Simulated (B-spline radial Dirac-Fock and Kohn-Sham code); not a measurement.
## Energy-loss ionisation edge O1 of Md

System: neutral mendelevium in the configuration [Rn] 5f13 7s2. Method: the first Born approximation with generalised oscillator strengths from a Dirac-Hartree-Slater potential (longitudinal and transverse terms; continuum final states only, so no white lines or fine structure). Computed with a radial atomic solver. The edge is taken at 463.8 eV (orbital energy of the model).

The run's input, task.json:

```json
{"items": [{
  "Z": 101,
  "q": 0,
  "cfg": [[1, 0, 2], [2, 0, 2], [2, 1, 6], [3, 0, 2], [3, 1, 6], [3, 2, 10], [4, 0, 2], [4, 1, 6], [4, 2, 10], [4, 3, 14], [5, 0, 2], [5, 1, 6], [5, 2, 10], [5, 3, 13], [6, 0, 2], [6, 1, 6], [7, 0, 2]],
  "A": 258,
  "rrms": 5.8921,
  "do": "eels",
  "beams": [[60, 5], [60, 10], [60, 20], [80, 20], [100, 5], [100, 10], [100, 50], [100, 100], [120, 100], [200, 5], [200, 10], [200, 100], [300, 10], [300, 20]]
}]}
```

Command: `python xray2_run.py task.json out`

Generalised oscillator strength df/dE of the whole subshell in 10⁻³ per eV, against momentum transfer:

| q (1/a₀) | 15 eV above | 30 eV above | 65 eV above | 200 eV above |
| --- | --- | --- | --- | --- |
| 0.0400 | 0.373 | 0.360 | 0.335 | 0.261 |
| 0.0527 | 0.373 | 0.360 | 0.335 | 0.261 |
| 0.0695 | 0.373 | 0.360 | 0.335 | 0.261 |
| 0.0916 | 0.373 | 0.360 | 0.335 | 0.261 |
| 0.121 | 0.374 | 0.361 | 0.335 | 0.262 |
| 0.159 | 0.375 | 0.361 | 0.336 | 0.262 |
| 0.210 | 0.376 | 0.362 | 0.337 | 0.262 |
| 0.277 | 0.378 | 0.364 | 0.338 | 0.263 |
| 0.365 | 0.383 | 0.367 | 0.340 | 0.264 |
| 0.481 | 0.390 | 0.373 | 0.345 | 0.265 |
| 0.634 | 0.404 | 0.385 | 0.353 | 0.268 |
| 0.836 | 0.430 | 0.408 | 0.369 | 0.274 |
| 1.10 | 0.484 | 0.456 | 0.401 | 0.285 |
| 1.45 | 0.597 | 0.558 | 0.470 | 0.306 |
| 1.91 | 0.838 | 0.781 | 0.631 | 0.354 |
| 2.52 | 1.32 | 1.25 | 1.00 | 0.478 |
| 3.33 | 2.08 | 2.05 | 1.73 | 0.832 |
| 4.39 | 2.65 | 2.78 | 2.62 | 1.69 |
| 5.78 | 2.03 | 2.32 | 2.50 | 2.72 |
| 7.62 | 0.614 | 0.782 | 1.00 | 2.13 |
| 10.0 | 0.0333 | 0.0514 | 0.0913 | 0.518 |
| 13.2 | 0.00132 | 0.00137 | 0.00204 | 0.0216 |
| 17.5 | 0.00327 | 0.00337 | 0.00354 | 0.00519 |
| 23.0 | 0.000847 | 0.00113 | 0.00134 | 0.00224 |
| 30.3 | 2.42e-05 | 2.52e-05 | 2.70e-05 | 3.80e-05 |
| 40.0 | 4.76e-05 | 6.04e-05 | 6.99e-05 | 8.89e-05 |

As q goes to zero the values tend to the optical oscillator strength. At 200 eV above the edge the largest value on this grid is at q = 5.78 per a₀; a free electron at rest would take up the loss of 664 eV at q = 6.98 per a₀, where the Bethe ridge forms once the loss is well above the edge energy.
